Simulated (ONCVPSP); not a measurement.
**Nd: variants of one ONCV potential**

Base potential:

- Element: Nd
- Generator: ONCVPSP 4.0.1
- Type: optimised norm-conserving Vanderbilt (ONCV)
- Functional: LDA (Perdew-Wang 92)
- Relativity: scalar-relativistic
- Frozen core: [Kr] 4d10
- Valence charge: 14
- Reference configuration: 4f4 5s2 5p6 6s1.5 6p0.5
- Partial waves: 5s+6s: rc 2.35 bohr, ncon 4, nbas 7, qcut 6.8 1/bohr, 2 projectors; 5p+6p: rc 2.95 bohr, ncon 4, nbas 7, qcut 4.7 1/bohr, 2 projectors; d scattering state at 0.07 Ha: rc 3.20 bohr, ncon 4, nbas 8, qcut 3.2 1/bohr, 1 projector; 4f: rc 1.50 bohr, ncon 3, nbas 7, qcut 12.6 1/bohr, 2 projectors, debl 3.6 Ha
- Local potential: polynomial inside 1.45 bohr (lpopt 5, dvloc0 2 Ha)
- Core correction: Teter function, fcfact 5.75, rcfact 1.35

In the d channel the program set the typed energies aside and used -0.093 Ha.

All-electron outer shells of the reference configuration (LDA (PZ), scalar-relativistic, ld1.x):

```tsv
shell	level (eV)	outermost node (bohr)	outermost maximum (bohr)
4d	-117.17	0.29	0.62
5s	-41.21	0.72	1.32
5p	-22.79	0.77	1.50
6s	-4.00	1.77	3.69
4f	-2.55	–	0.67
6p	-1.58	2.13	4.98
```

Cutoffs, loose and tight: the cutoffs (Ha) at which the residual kinetic energy of the hardest occupied pseudo-wave falls to 1 and 0.1 mHa per electron. They do not see the model core or the augmentation charge, which bear on the density cutoff. Test errors are all-electron minus pseudo excitation energies from the reference, over the configurations 4f4 5s2 5p6 6s2 6p0; 4f4 5s2 5p6 6s1 6p0; 4f4 5s2 5p6 6s0 6p0; 4f2 5s2 5p6 6s0 6p0. A dash means not determined; rows that change the core or the reference have their own tests.

| change | outcome | cutoff, loose | cutoff, tight | bound ghosts | GHOST(+) flags above zero | largest test error (meV) |
| --- | --- | --- | --- | --- | --- | --- |
| base | generated, projector energies reset by the program | 61 Ha | 68 Ha | none | s | tests left out (the all-electron energies of this program are off by 10 to 40 meV for near-neutral 4f atoms) |
| s: qcut 4.1 | generated, projector energies reset by the program | 61 Ha | 68 Ha | none | s | tests left out (the all-electron energies of this program are off by 10 to 40 meV for near-neutral 4f atoms) |
| s: qcut 4.8 | generated, projector energies reset by the program | 61 Ha | 68 Ha | none | s | tests left out (the all-electron energies of this program are off by 10 to 40 meV for near-neutral 4f atoms) |
| s: qcut 5.6 | generated, projector energies reset by the program | 61 Ha | 68 Ha | none | s | tests left out (the all-electron energies of this program are off by 10 to 40 meV for near-neutral 4f atoms) |
| s: qcut 6.2 | generated, projector energies reset by the program | 61 Ha | 68 Ha | none | s | tests left out (the all-electron energies of this program are off by 10 to 40 meV for near-neutral 4f atoms) |
| s: qcut 6.7 | generated, projector energies reset by the program | 61 Ha | 68 Ha | none | s | tests left out (the all-electron energies of this program are off by 10 to 40 meV for near-neutral 4f atoms) |
| s: qcut 7.3 | generated, projector energies reset by the program | 61 Ha | 68 Ha | none | s | tests left out (the all-electron energies of this program are off by 10 to 40 meV for near-neutral 4f atoms) |
| s: qcut 8.3 | failed: ERROR pspot: first pseudo wave function has node, program will stop | – | – | – | – | – |
| s: qcut 9.5 | failed: ERROR pspot: first pseudo wave function has node, program will stop | – | – | – | – | – |
| s: qcut 10 | failed: ERROR pspot: first pseudo wave function has node, program will stop | – | – | – | – | – |

Q: What comes out with this change to the base: s: qcut 8.9?

A: outcome: failed: oncvpsp: lschvkbb ERROR 2 0 100. Cause: the bound-state solver with the separable projectors failed.

Reading the sweep of the qcut of the s channel (base included, trends over the rows without a ghost): The loose cutoff stays near 61 Ha. The generation fails at 8.3, 8.9, 9.5, 10 1/bohr.

Run times: 11 timed runs behind this (4 unconverged or failed) lasted 0.21 to 4.2 s of wall time each (median 4.1 s), on one thread (processor not recorded).
